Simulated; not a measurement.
The numbers below are computed, except where a source is named.
Sg III, configuration [Rn] 5f14 6d3 7s1.

Level of theory: scalar-relativistic Kohn-Sham, r2SCAN, spin-polarised, spherical densities, finite nucleus; open shells are filled with parallel spins first (spin-orbit coupling, left out, can overturn this in heavy ions); meta-GGA in the generalised Kohn-Sham scheme; Fermi nuclear charge, rms radius 5.97 fm (estimated from 0.836 A^(1/3) + 0.57 fm) (a radial shooting solver on a logarithmic mesh with Libxc functionals).

Energy parts (hartree):
| part | energy |
|---|---|
| total | -40458.6254 |
| kinetic | 51260.6436 |
| electron-nucleus | -105712.7391 |
| Hartree | 14607.0847 |
| exchange-correlation | -613.6146 |

Orbitals (lengths in bohr, moments of r in powers of bohr):
[
 {"orbital": "1s up", "occ.": "1", "eigenvalue (hartree)": "-6096.287", "<r^4>": "8.802e-08"},
 {"orbital": "1s down", "occ.": "1", "eigenvalue (hartree)": "-6096.287", "<r^4>": "8.802e-08"},
 {"orbital": "2s up", "occ.": "1", "eigenvalue (hartree)": "-1210.475", "<r^4>": "0.00001112"},
 {"orbital": "2s down", "occ.": "1", "eigenvalue (hartree)": "-1210.471", "<r^4>": "0.00001112"},
 {"orbital": "2p up", "occ.": "3", "eigenvalue (hartree)": "-943.5080", "<r^4>": "0.00001217"},
 {"orbital": "2p down", "occ.": "3", "eigenvalue (hartree)": "-943.5043", "<r^4>": "0.00001217"},
 {"orbital": "3s up", "occ.": "1", "eigenvalue (hartree)": "-320.2620", "<r^4>": "0.0003922"},
 {"orbital": "3s down", "occ.": "1", "eigenvalue (hartree)": "-320.2617", "<r^4>": "0.0003922"},
 {"orbital": "3p up", "occ.": "3", "eigenvalue (hartree)": "-248.2036", "<r^4>": "0.0005381"},
 {"orbital": "3p down", "occ.": "3", "eigenvalue (hartree)": "-248.2032", "<r^4>": "0.0005381"},
 {"orbital": "3d up", "occ.": "5", "eigenvalue (hartree)": "-199.0361", "<r^4>": "0.0004281"},
 {"orbital": "3d down", "occ.": "5", "eigenvalue (hartree)": "-199.0339", "<r^4>": "0.0004281"},
 {"orbital": "4s up", "occ.": "1", "eigenvalue (hartree)": "-89.17816", "<r^4>": "0.007422"},
 {"orbital": "4s down", "occ.": "1", "eigenvalue (hartree)": "-89.17525", "<r^4>": "0.007422"},
 {"orbital": "4p up", "occ.": "3", "eigenvalue (hartree)": "-65.74778", "<r^4>": "0.01134"},
 {"orbital": "4p down", "occ.": "3", "eigenvalue (hartree)": "-65.74551", "<r^4>": "0.01133"},
 {"orbital": "4d up", "occ.": "5", "eigenvalue (hartree)": "-46.92210", "<r^4>": "0.01386"},
 {"orbital": "4d down", "occ.": "5", "eigenvalue (hartree)": "-46.91907", "<r^4>": "0.01386"},
 {"orbital": "4f up", "occ.": "7", "eigenvalue (hartree)": "-28.67173", "<r^4>": "0.01326"},
 {"orbital": "4f down", "occ.": "7", "eigenvalue (hartree)": "-28.66877", "<r^4>": "0.01326"},
 {"orbital": "5s up", "occ.": "1", "eigenvalue (hartree)": "-22.16470", "<r^4>": "0.1153"},
 {"orbital": "5s down", "occ.": "1", "eigenvalue (hartree)": "-22.15656", "<r^4>": "0.1153"},
 {"orbital": "5p up", "occ.": "3", "eigenvalue (hartree)": "-14.56550", "<r^4>": "0.2017"},
 {"orbital": "5p down", "occ.": "3", "eigenvalue (hartree)": "-14.55914", "<r^4>": "0.2018"},
 {"orbital": "5d up", "occ.": "5", "eigenvalue (hartree)": "-7.90331", "<r^4>": "0.3674"},
 {"orbital": "5d down", "occ.": "5", "eigenvalue (hartree)": "-7.89781", "<r^4>": "0.3665"},
 {"orbital": "6s up", "occ.": "1", "eigenvalue (hartree)": "-4.06405", "<r^4>": "2.499"},
 {"orbital": "6s down", "occ.": "1", "eigenvalue (hartree)": "-4.03667", "<r^4>": "2.401"},
 {"orbital": "6p up", "occ.": "3", "eigenvalue (hartree)": "-2.21127", "<r^4>": "6.710"},
 {"orbital": "6p down", "occ.": "3", "eigenvalue (hartree)": "-2.14005", "<r^4>": "6.089"},
 {"orbital": "5f up", "occ.": "7", "eigenvalue (hartree)": "-1.78373", "<r^4>": "1.470"},
 {"orbital": "5f down", "occ.": "7", "eigenvalue (hartree)": "-1.76717", "<r^4>": "1.366"},
 {"orbital": "7s up", "occ.": "1", "eigenvalue (hartree)": "-0.84975", "<r^4>": "82.68"},
 {"orbital": "6d up", "occ.": "3", "eigenvalue (hartree)": "-0.78745", "<r^4>": "37.42"},
 {"orbital": "7s down", "occ.": "0", "eigenvalue (hartree)": "-0.68134", "<r^4>": "102.0"},
 {"orbital": "6d down", "occ.": "0", "eigenvalue (hartree)": "-0.64983", "<r^4>": "38.47"}
]

The highest occupied level is 6d up at -21.428 eV. The spin density at the nucleus is 945 e/bohr^3 (1s 5, 2s -6, 3s 5, 4s 8, 5s 3, 6s -118, 7s 1049). The electron density at the nucleus is 2.34e+07 e/bohr^3 (large components only). Spin moment in Bohr magnetons: 4.

Timing: the calculation behind this took 0.31 s of wall time on one thread (processor not recorded).
